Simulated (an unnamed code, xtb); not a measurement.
Breaking the C5–H7 bond in C2H5Al (SMILES C=[CH][AlH2]) (multiplicity 1 held, fragments rigid). Energies count from the point at 1.087 Å.
Geometry at that point (charge 0, multiplicity 1):
```xyz
8

Al    -0.13640     0.16293     1.16258
H     -0.81514     1.59102     1.21762
H      0.17826    -0.64445     2.48572
C      0.29152    -0.55238    -0.58963
C      0.01803     0.14494    -1.69878
H      0.75945    -1.52587    -0.73006
H      0.24169    -0.21990    -2.69844
H     -0.44827     1.12572    -1.65786
```

| level | energy at R = 3.480 Å (kcal/mol) | cost |
|---|---|---|
| GFN2-xTB | 120.55 | - |
| R-HF/cc-pV(D+d)Z | 189.32 | - |
| U-HF/cc-pV(D+d)Z | 87.75 | - |
| R-MP2/cc-pV(D+d)Z | 139.31 | - |
| U-MP2/cc-pV(D+d)Z | 114.63 | - |
| R-SCS-MP2/cc-pV(D+d)Z | 133.58 | - |
| U-SCS-MP2/cc-pV(D+d)Z | 116.90 | - |
| R-CCSD/cc-pV(D+d)Z | 122.48 | - |
| U-CCSD/cc-pV(D+d)Z | 108.84 | - |
| R-CCSD(T)/cc-pV(D+d)Z | 97.53 | - |
| U-CCSD(T)/cc-pV(D+d)Z | 109.01 | - |
| CASSCF(2,2)/cc-pV(D+d)Z | 102.07 | - |
| SC-NEVPT2 on CASSCF(2,2)/cc-pV(D+d)Z | 107.52 | ×1 |
| FIC-NEVPT4(SD) on CASSCF(2,2)/cc-pV(D+d)Z | 108.52 | ×1 |
| FIC-MRCISD on CASSCF(2,2)/cc-pV(D+d)Z | 108.59 | - |
| FIC-MRCISD+Q on CASSCF(2,2)/cc-pV(D+d)Z | 108.67 | ×1 |

The rows run from 87.75 (U-HF/cc-pV(D+d)Z) to 189.32 kcal/mol (R-HF/cc-pV(D+d)Z). In cc-pV(D+d)Z the value moves U-HF 87.75, U-MP2 114.63, U-CCSD 108.84, U-CCSD(T) 109.01, a shift of 21.26 from U-HF to U-CCSD(T). At this stretched length R-CCSD (122.48) ends too high and R-CCSD(T) (97.53) falls too low, against 108.67 from FIC-MRCISD+Q: this is a failure of coupled cluster on a closed-shell reference, not the bond's true energy.

Restricted levels (R-, RO-) in cc, def2 and unpolarised 6-31G sets keep to the state of the molecule at rest. Unrestricted levels (U-) break spin symmetry where that is lower. Active spaces are followed from a long bond inwards. Curves can end on different states.

Frozen-core correlation.

Doubts at one or more of the structures used: a restricted determinant that unrestricted orbitals would lower (R-HF/cc-pV(D+d)Z, R-MP2/cc-pV(D+d)Z, R-SCS-MP2/cc-pV(D+d)Z, R-CCSD/cc-pV(D+d)Z, R-CCSD(T)/cc-pV(D+d)Z); a spin-contaminated determinant (U-HF/cc-pV(D+d)Z, U-MP2/cc-pV(D+d)Z, U-SCS-MP2/cc-pV(D+d)Z, U-CCSD/cc-pV(D+d)Z, U-CCSD(T)/cc-pV(D+d)Z); other coupled-cluster roots lie near (R-CCSD/cc-pV(D+d)Z, R-CCSD(T)/cc-pV(D+d)Z); T1 above 0.05 (R-CCSD/cc-pV(D+d)Z, R-CCSD(T)/cc-pV(D+d)Z).

Codes used: unnamed code (Gaussian basis) for Hartree–Fock, density functionals and correlated methods; xtb for the GFN methods.  The GFN methods have no spin term and hold the electronic entropy of 300 K.

Costs are rough ratios of core time to FIC-NEVPT4(SD) on CASSCF(2,2)/cc-pV(D+d)Z (about 2.3 s over the structures, on one shared machine); a dash marks a level with no comparable run of its own.

The unnamed code is a first-principles code.
